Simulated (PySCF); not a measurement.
Rn³⁺ (radon, charge +3) across methods

[Xe] 4f14 5d10 6s2 6p3, high-spin 4S determinant. Computed with PySCF 2.14 in x2c-QZVPPall, with scalar relativity by spin-free X2C-1e.

| method | E (hartree) | mean ε 6s α (eV) | mean ε 6s β (eV) | mean ε 6p α (eV) | Σ⟨r²⟩ (bohr²) | ⟨S²⟩ |
| --- | --- | --- | --- | --- | --- | --- |
| r2SCAN | -23560.68 | -52.655 | -49.329 | -36.264 | 48.39 | 3.752 |
| LDA | -23546.99 | -51.928 | -50.000 | -35.846 | 48.39 | 3.751 |
| PBE0 | -23560.50 | -54.170 | -50.565 | -37.198 | 48.40 | 3.751 |
| PBE | -23560.86 | -51.709 | -49.422 | -35.721 | 48.43 | 3.751 |

(1) Estimate the same row for UHF.

Spin-orbit coupling, which splits the p, d and f shells strongly at this Z, is absent. Spin-orbit coupling is strong in this species (close to jj coupling), so the high-spin LS determinant is a model state, not a physical level.

Answers

(1) E (hartree) = -23554.27697; mean ε 6s α (eV) = -60.378; mean ε 6s β (eV) = -52.494; mean ε 6p α (eV) = -40.719; Σ⟨r²⟩ (bohr²) = 48.70; ⟨S²⟩ = 3.753.
